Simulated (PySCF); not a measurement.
fluoroethane (C2H5F), singlet, geometry from GFN2-xTB.

PySCF was given this input:
```python
from pyscf import gto, scf, dft, tdscf

mol = gto.Mole()
mol.atom = '''
    C     1.183258   -0.137961    0.246484
    C    -0.310337   -0.401227    0.219799
    F    -0.954788    0.576746   -0.501552
    H     1.678522   -0.916968    0.818683
    H     1.580896   -0.131135   -0.765330
    H     1.385890    0.826004    0.706529
    H    -0.743833   -0.381014    1.225134
    H    -0.545911   -1.352469   -0.268740
'''
mol.basis = '6-31g'
mol.charge = 0
mol.spin = 0
mol.verbose = 3
mol.build()

mf = dft.RKS(mol)
mf.xc = 'b3lyp'
mf.kernel()
td = mf.TDA()
td.nstates = 5
td.singlet = False
td.kernel()
td.analyze()
```

Question: Give the total energy of the singlet ground state at the level B3LYP/6-31G (PySCF), from which the TDA triplet excitations start.

Answer: -179.0168 Eh

Question: Estimate the number of basis functions that B3LYP/6-31G, TDA triplets returns for this input.

Answer: 37

Question: Roughly what does it cost on one core?

Answer: roughly 19 core-seconds.
